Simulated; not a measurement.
Computed with an electronic-structure code on PBE0-D4/def2-TZVP structures; ΔE is electronic, products minus reactants. CBS: MP2 limit from def2 TZ/QZ plus the TZ coupled-cluster correction, frozen cores. This one scheme is used for every species. DFT in def2-TZVPP.

Consider the hydrogenolysis of a C–Si bond: `C[SiH](Cl)C#C[Si](F)(F)Cl` + H₂ → `C#C[SiH](C)Cl` + `F[SiH](F)Cl`.

CCSD(T)/CBS gives +3.9 kcal/mol.

**Question.** Another level gave +3.6 kcal/mol. Which?
A. PBE-D4/def2-TZVPP
B. BLYP/def2-TZVPP
C. r2SCAN0/def2-TZVPP
D. revPBE-D4/def2-TZVPP

**Answer.** C. r2SCAN0 3.6, PBE-D4 5.0, revPBE-D4 6.3, BLYP 1.9 kcal/mol.

Largest T1 diagnostic among the species: 0.011.

From BLYP to BHLYP (50 % exact exchange), in def2-TZVPP and without D4, ΔE moves by −1.2 kcal/mol. At CCSD(T), def2-SVP lies −1.8 kcal/mol from the extrapolated value and def2-TZVPP −0.1 kcal/mol. In def2-TZVPP, CCSD(T) changes the Hartree–Fock value by +5.2 kcal/mol (the triples alone add +1.3 kcal/mol) and MP2 changes it by +6.9 kcal/mol.

CCSD(T)/CBS has its own doubt, a few kJ/mol and more with outer-core shells, so smaller differences from it don't rank the levels.

Wall times of runs on species here: PBE0-D4/def2-TZVP vibrational analysis (4 runs), 0.15 s to 2.6 min each. They ran on 2 to 4 threads (processor not recorded), plus one NVIDIA H100 GPU for one of the runs. Some shared GPUs; development build.
